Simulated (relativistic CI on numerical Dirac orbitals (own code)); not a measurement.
Radial parameters of Rf¹⁶⁺

Calculated at this level of theory: Dirac-Coulomb-Breit CI, orbitals from a KLI potential per configuration, QED by a radiative potential, unscaled Slater integrals (own radial code, finite nucleus).

Slater integrals F^k, G^k are unscaled and averaged over j, outside the closed core [Kr] 4d10 4f14 5p6 5d10; ζ comes from projecting the Hamiltonian with its Breit term on Σ l·s of the shell.

- 5s2.5f8.6s2: F^2(5f,5f) = 131030, F^4(5f,5f) = 88287, F^6(5f,5f) = 65968, ζ(5f) = 8242.5 cm⁻¹; <r>(5f) = 0.7821, <r^2>(5f) = 0.6991 (bohr units).
- 5s2.5f10: F^2(5f,5f) = 129870, F^4(5f,5f) = 87455, F^6(5f,5f) = 65314, ζ(5f) = 7961.2 cm⁻¹; <r>(5f) = 0.7894, <r^2>(5f) = 0.7121 (bohr units).
- 5s2.5f9.6s: F^2(5f,5f) = 130440, F^4(5f,5f) = 87863, F^6(5f,5f) = 65634, ζ(5f) = 8101.2, G^3(5f,6s) = 55862 cm⁻¹; <r>(5f) = 0.7858, <r^2>(5f) = 0.7057, <r>(6s) = 1.011, <r^2>(6s) = 1.133 (bohr units).

Averages of the first 8 configurations, taken without configuration mixing, which lowers the lowest level and can move excited configurations by several eV; other configurations of the list can lie among them:

| Configuration | Parity | States | Average energy above the lowest level (eV) |
| --- | --- | --- | --- |
| 5s2.5f8.6s2 | even | 3003 | 15.2 |
| 5s2.5f10 | even | 1001 | 92.1 |
| 5s2.5f9.6s | odd | 4004 | 52.6 |
| 5s2.5f7.6s2.7s | odd | 6864 | 133.0 |
| 5s2.5f9.7s | odd | 4004 | 205.4 |
| 5s2.5f6.6s2.7s2 | even | 3003 | 259.0 |
| 5s2.5f8.7s2 | even | 3003 | 326.6 |
| 5s.5f10.6s | even | 4004 | 597.4 |

Time and hardware: the run behind this needed 1.9 s on one thread (processor not recorded).
